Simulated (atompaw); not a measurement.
**Scattering properties, PAW (atompaw) potential for potassium**

K, PAW, made with atompaw 4.2.0.5 (PBEsol, non-relativistic). Core [Ne], reference 3s2 3p6 3d0 4s0.5 4p0 (charge +0.5). Waves: 3s (bound): rc 2.15 bohr; 4s (bound): rc 2.35 bohr; 3p (bound): rc 1.85 bohr; 4p (bound, empty): rc 3.00 bohr; 3d (bound, empty): rc 3.00 bohr; 3d channel at 2.1 Ry: rc 3.00 bohr. Local part: troulliermartins scheme with l = 3 at 0.5 Ry, radius 2.50 bohr. Core correction: smooth core density matched at 1.95 bohr. Augmentation charge: sinc compensation charge, radius 2.60 bohr; PAW radius 3.00 bohr; waves and projectors: custom rrkj gramschmidtortho.

The phase is arctan(r·u′/u) with u = r·R(r), unwrapped; energies in Ry, scanned from -5 to 5 Ry. A pole is an energy at which the radial function vanishes at the test radius. The pseudo phase is shifted by a multiple of π to meet the all-electron one at the reference energy, and phase errors are pseudo minus all-electron; the curves can meet again beyond the range given. Levels narrower than the energy grid can be missing from the lists of poles.

**Question.** For each channel, where are the poles, and over which energies does the pseudopotential scatter like the atom?

**Answer.**

```
channel  radius (bohr)  reference energy (Ry)  poles, all-electron  poles, pseudo  unbroken range about the reference energy with phases within 0.05 rad  phase error 1 Ry above the reference energy (rad)
      s           3.01                  -0.31          -2.73, 2.11    -2.73, 2.07                                                              below 3.6                                             -0.002
      p           3.01                  -0.17          -1.49, 2.84    -1.49, 1.89                                                              below 0.4                                             -0.179
      d           3.01                  -0.11           0.41, 3.91     0.41, 3.95                                                        the whole range                                             -0.001
```

Phases in the d channel:

```tsv
E (Ry)	all-electron	pseudo
-5.00	1.421	1.421
-4.76	1.418	1.417
-4.52	1.413	1.413
-4.28	1.409	1.409
-4.04	1.404	1.404
-3.80	1.399	1.399
-3.56	1.393	1.393
-3.32	1.387	1.386
-3.08	1.379	1.379
-2.84	1.371	1.371
-2.60	1.362	1.361
-2.36	1.351	1.350
-2.12	1.338	1.338
-1.88	1.323	1.322
-1.64	1.304	1.303
-1.40	1.280	1.279
-1.16	1.247	1.246
-0.92	1.198	1.198
-0.68	1.119	1.118
-0.44	0.955	0.955
-0.20	0.431	0.431
0.04	-0.940	-0.941
0.28	-1.458	-1.459
0.52	-1.639	-1.640
0.76	-1.752	-1.753
1.00	-1.860	-1.861
1.24	-2.001	-2.001
1.48	-2.244	-2.244
1.72	-2.772	-2.773
1.96	-3.616	-3.616
2.20	-4.131	-4.131
2.44	-4.361	-4.361
2.68	-4.482	-4.481
2.92	-4.557	-4.556
3.16	-4.609	-4.608
3.40	-4.649	-4.647
3.64	-4.681	-4.679
3.88	-4.709	-4.705
4.12	-4.734	-4.729
4.36	-4.759	-4.751
4.60	-4.783	-4.772
4.84	-4.810	-4.794
```

The atompaw run behind this took 0.53 s (wall time) on one thread (processor not recorded).
